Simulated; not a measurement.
Relaxation of [PbH3]− (start shape: pyramidal, angles summing to 284°). Method: frozen-core CCSD(T)/def2-TZVPD with def2 ECPs, restricted as run.

Input:
```yaml
crystal:
  periodic: [false, false, false]
  atoms:
    - { symbol: Pb, position_ang: [0.0, 0.0, 0.698] }
    - { symbol: H, position_ang: [1.4894, 0.0, -0.2327] }
    - { symbol: H, position_ang: [-0.7447, 1.2899, -0.2327] }
    - { symbol: H, position_ang: [-0.7447, -1.2899, -0.2327] }
basis:
  gaussian: { orbitals: def2-TZVPD }
correlation:
  method: ccsd_t
scf:
  omitted_lower_state_checks: [cluster_reference, increment]
total_charge: -1
magnetization:
  spin_polarized: false
relax:
  f_tol: 0.004
  max_steps: 150
  escape_saddle: false
```

Output:

```
[...]
reference -5266.50095812 eV, -193.5403404483 hartree; 9, 9 occupied and 70, 70 virtual orbitals, 856 factors
densities: 0.35 GiB planned
second order -11.94339354 eV of doubles, -0.00000000 eV of singles
coupled cluster: 0.25 GiB planned
cycle   1  -11.33727369 eV  change    6.1e-1 eV  update   9.5e-2  0.20 s
cycle   2  -11.75370411 eV  change   -4.2e-1 eV  update   2.8e-2  0.18 s
cycle   3  -11.79327829 eV  change   -4.0e-2 eV  update   1.6e-2  0.17 s
cycle   4  -11.77560460 eV  change    1.8e-2 eV  update   4.8e-3  0.15 s
cycle   5  -11.77724720 eV  change   -1.6e-3 eV  update   1.9e-3  0.14 s
cycle   6  -11.77778200 eV  change   -5.3e-4 eV  update   5.9e-4  0.15 s
cycle   7  -11.77730029 eV  change    4.8e-4 eV  update   2.1e-4  0.15 s
cycle   8  -11.77738012 eV  change   -8.0e-5 eV  update   1.0e-4  0.14 s
cycle   9  -11.77741694 eV  change   -3.7e-5 eV  update   3.1e-5  0.14 s
cycle  10  -11.77737769 eV  change    3.9e-5 eV  update   9.9e-6  0.15 s
cycle  11  -11.77738824 eV  change   -1.1e-5 eV  update   2.9e-6  0.14 s
perturbative tasks: 0 of 350
perturbative tasks: 32 of 350
perturbative tasks: 64 of 350
perturbative tasks: 96 of 350
perturbative tasks: 128 of 350
perturbative tasks: 160 of 350
perturbative tasks: 192 of 350
perturbative tasks: 224 of 350
perturbative tasks: 256 of 350
perturbative tasks: 288 of 350
perturbative tasks: 320 of 350
perturbative correction -0.29108254 eV, -0.0106970859 hartree
the calculation of the forces begins
mean field evaluation 32: about -5266.5010 eV, gradient 1.9e-6 eV
relax step   3: F+E_penalty+E_count = -5278.56942890 eV  Δ(F+E_penalty+E_count) = -2.735e-2 eV  max|allowed force component| = 3.075e-1 eV/Å  Δτ_max = 0.1032 Å  (38 SCF iters, accepted)
these checks for a lower state are left out or cut short: starts, cluster_reference, orbital_swaps, neighbouring_geometries, increment
integrals: 0.07 GiB planned
856 factors; integrals over basis functions are off by at most 3.7e-4 eV
mean field: 0.14 GiB planned
mean field -5266.49621217 eV, -193.5401660378 hartree, gradient 9.8e-7 eV, S^2 0.000000; 0 other end points of the search recorded, 0 dependent functions left out
4 core orbitals not correlated
reference -5266.49621217 eV, -193.5401660378 hartree; 9, 9 occupied and 70, 70 virtual orbitals, 856 factors
densities: 0.35 GiB planned
second order -11.95666368 eV of doubles, -0.00000000 eV of singles
coupled cluster: 0.25 GiB planned
cycle   1  -11.34707922 eV  change    6.1e-1 eV  update   9.6e-2  0.15 s
cycle   2  -11.76493584 eV  change   -4.2e-1 eV  update   2.9e-2  0.14 s
cycle   3  -11.80551607 eV  change   -4.1e-2 eV  update   1.6e-2  0.14 s
cycle   4  -11.78746290 eV  change    1.8e-2 eV  update   5.0e-3  0.14 s
cycle   5  -11.78907895 eV  change   -1.6e-3 eV  update   1.9e-3  0.13 s
cycle   6  -11.78965054 eV  change   -5.7e-4 eV  update   5.7e-4  0.14 s
cycle   7  -11.78917133 eV  change    4.8e-4 eV  update   2.0e-4  0.13 s
cycle   8  -11.78924023 eV  change   -6.9e-5 eV  update   9.3e-5  0.13 s
cycle   9  -11.78927664 eV  change   -3.6e-5 eV  update   3.0e-5  0.13 s
cycle  10  -11.78923944 eV  change    3.7e-5 eV  update   9.6e-6  0.13 s
cycle  11  -11.78924929 eV  change   -9.8e-6 eV  update   2.9e-6  0.13 s
perturbative tasks: 0 of 350
perturbative tasks: 32 of 350
perturbative tasks: 64 of 350
perturbative tasks: 96 of 350
perturbative tasks: 128 of 350
perturbative tasks: 160 of 350
perturbative tasks: 192 of 350
perturbative tasks: 224 of 350
perturbative tasks: 256 of 350
perturbative tasks: 288 of 350
perturbative tasks: 320 of 350
perturbative correction -0.29275981 eV, -0.0107587247 hartree
the calculation of the forces begins
relax step   4: F+E_penalty+E_count = -5278.57822127 eV  Δ(F+E_penalty+E_count) = -8.792e-3 eV  max|allowed force component| = 8.303e-3 eV/Å  Δτ_max = 0.0395 Å  (32 SCF iters, accepted)
these checks for a lower state are left out or cut short: starts, cluster_reference, orbital_swaps, neighbouring_geometries, increment
integrals: 0.07 GiB planned
856 factors; integrals over basis functions are off by at most 3.7e-4 eV
mean field: 0.14 GiB planned
mean field -5266.49672413 eV, -193.5401848519 hartree, gradient 1.1e-6 eV, S^2 0.000000; 0 other end points of the search recorded, 0 dependent functions left out
4 core orbitals not correlated
reference -5266.49672413 eV, -193.5401848519 hartree; 9, 9 occupied and 70, 70 virtual orbitals, 856 factors
densities: 0.35 GiB planned
second order -11.95560933 eV of doubles, -0.00000000 eV of singles
coupled cluster: 0.25 GiB planned
cycle   1  -11.34643382 eV  change    6.1e-1 eV  update   9.6e-2  0.15 s
cycle   2  -11.76440276 eV  change   -4.2e-1 eV  update   2.9e-2  0.13 s
cycle   3  -11.80500872 eV  change   -4.1e-2 eV  update   1.6e-2  0.13 s
cycle   4  -11.78696423 eV  change    1.8e-2 eV  update   5.0e-3  0.14 s
cycle   5  -11.78858619 eV  change   -1.6e-3 eV  update   1.9e-3  0.14 s
cycle   6  -11.78915771 eV  change   -5.7e-4 eV  update   5.7e-4  0.14 s
cycle   7  -11.78867792 eV  change    4.8e-4 eV  update   2.0e-4  0.14 s
cycle   8  -11.78874730 eV  change   -6.9e-5 eV  update   9.3e-5  0.14 s
cycle   9  -11.78878420 eV  change   -3.7e-5 eV  update   3.0e-5  0.14 s
cycle  10  -11.78874621 eV  change    3.8e-5 eV  update   9.6e-6  0.14 s
cycle  11  -11.78875621 eV  change   -1.0e-5 eV  update   3.0e-6  0.14 s
perturbative tasks: 0 of 350
perturbative tasks: 32 of 350
perturbative tasks: 64 of 350
perturbative tasks: 96 of 350
perturbative tasks: 128 of 350
perturbative tasks: 160 of 350
perturbative tasks: 192 of 350
perturbative tasks: 224 of 350
perturbative tasks: 256 of 350
perturbative tasks: 288 of 350
perturbative tasks: 320 of 350
perturbative correction -0.29276227 eV, -0.0107588150 hartree
the calculation of the forces begins
relax step   5: F+E_penalty+E_count = -5278.57824261 eV  Δ(F+E_penalty+E_count) = -2.134e-5 eV  max|allowed force component| = 6.880e-4 eV/Å  Δτ_max = 0.0019 Å  (32 SCF iters, accepted)
these checks for a lower state are left out or cut short: cluster_reference, increment
integrals: 0.07 GiB planned
856 factors; integrals over basis functions are off by at most 3.7e-4 eV
mean field: 0.14 GiB planned
mean field -5266.49672413 eV, -193.5401848519 hartree, gradient 1.1e-6 eV, S^2 0.000000; 1 other end points of the search recorded, 0 dependent functions left out
4 core orbitals not correlated
reference -5266.49672413 eV, -193.5401848519 hartree; 9, 9 occupied and 70, 70 virtual orbitals, 856 factors
densities: 0.35 GiB planned
second order -11.95560933 eV of doubles, -0.00000000 eV of singles
coupled cluster: 0.25 GiB planned
cycle   1  -11.34643382 eV  change    6.1e-1 eV  update   9.6e-2  0.20 s
cycle   2  -11.76440276 eV  change   -4.2e-1 eV  update   2.9e-2  0.15 s
cycle   3  -11.80500872 eV  change   -4.1e-2 eV  update   1.6e-2  0.13 s
cycle   4  -11.78696423 eV  change    1.8e-2 eV  update   5.0e-3  0.13 s
cycle   5  -11.78858619 eV  change   -1.6e-3 eV  update   1.9e-3  0.14 s
cycle   6  -11.78915771 eV  change   -5.7e-4 eV  update   5.7e-4  0.14 s
cycle   7  -11.78867792 eV  change    4.8e-4 eV  update   2.0e-4  0.13 s
cycle   8  -11.78874732 eV  change   -6.9e-5 eV  update   9.3e-5  0.15 s
cycle   9  -11.78878419 eV  change   -3.7e-5 eV  update   3.0e-5  0.14 s
cycle  10  -11.78874621 eV  change    3.8e-5 eV  update   9.6e-6  0.14 s
cycle  11  -11.78875623 eV  change   -1.0e-5 eV  update   3.0e-6  0.17 s
perturbative tasks: 0 of 350
perturbative tasks: 32 of 350
perturbative tasks: 64 of 350
perturbative tasks: 96 of 350
perturbative tasks: 128 of 350
perturbative tasks: 160 of 350
perturbative tasks: 192 of 350
perturbative tasks: 224 of 350
perturbative tasks: 256 of 350
perturbative tasks: 288 of 350
perturbative tasks: 320 of 350
perturbative correction -0.29276227 eV, -0.0107588150 hartree
the calculation of the forces begins
Total energy: -5278.57824262 eV, -193.9841724676 hartree
Atom 0 at     0.000000     0.000000     0.793656 Å, force     0.000001    -0.000000     0.000688 eV/Å
Atom 1 at     1.551615    -0.000000    -0.264585 Å, force     0.000424     0.000000    -0.000229 eV/Å
Atom 2 at    -0.775807     1.343738    -0.264585 Å, force    -0.000212     0.000368    -0.000230 eV/Å
Atom 3 at    -0.775807    -1.343738    -0.264585 Å, force    -0.000212    -0.000368    -0.000230 eV/Å
Dipole moment:    -0.000000    -0.000000     0.563902 e Å
Checks for a lower state left out: cluster_reference, increment
```

Vibrations at the relaxed geometry, end of the output:

```
cycle  11  -11.78889285 eV  change   -9.9e-6 eV  update   3.0e-6  0.14 s
perturbative tasks: 0 of 350
perturbative tasks: 32 of 350
perturbative tasks: 64 of 350
perturbative tasks: 96 of 350
perturbative tasks: 128 of 350
perturbative tasks: 160 of 350
perturbative tasks: 192 of 350
perturbative tasks: 224 of 350
perturbative tasks: 256 of 350
perturbative tasks: 288 of 350
perturbative tasks: 320 of 350
perturbative correction -0.29281149 eV, -0.0107606237 hartree
the calculation of the forces begins
Total energy: -5278.57824264 eV, -193.9841724682 hartree
Atom 0 at     0.000000     0.000000     0.793656 Å, force     0.000001     0.000000     0.000687 eV/Å
Atom 1 at     1.551615     0.000000    -0.264585 Å, force     0.000424    -0.000000    -0.000228 eV/Å
Atom 2 at    -0.775807     1.343738    -0.264585 Å, force    -0.000212     0.000368    -0.000229 eV/Å
Atom 3 at    -0.775807    -1.343738    -0.264585 Å, force    -0.000212    -0.000368    -0.000229 eV/Å
Dipole moment:    -0.000000     0.000000     0.563903 e Å
Vibrations: 682.02 684.71 684.72 1435.09 1442.89 1442.90 cm⁻¹, zero-point energy 0.395034 eV
Checks for a lower state left out: cluster_reference, increment
```

Outcome: the intended bonds are there, in a shape that is pyramidal, angles summing to 274°; minimum. Frozen orbitals beyond the core potentials: 4. Spin–orbit coupling is left out, which matters for heavy atoms. Bonds are judged by distance (1.2 times the sum of covalent radii, 1.32 for bridging hydrogen, 1.5 where pieces are held stiffly; atoms across a flat four-ring of two O, N, S or halogen bridges, and doubly bridged s-block atoms, are not joined).
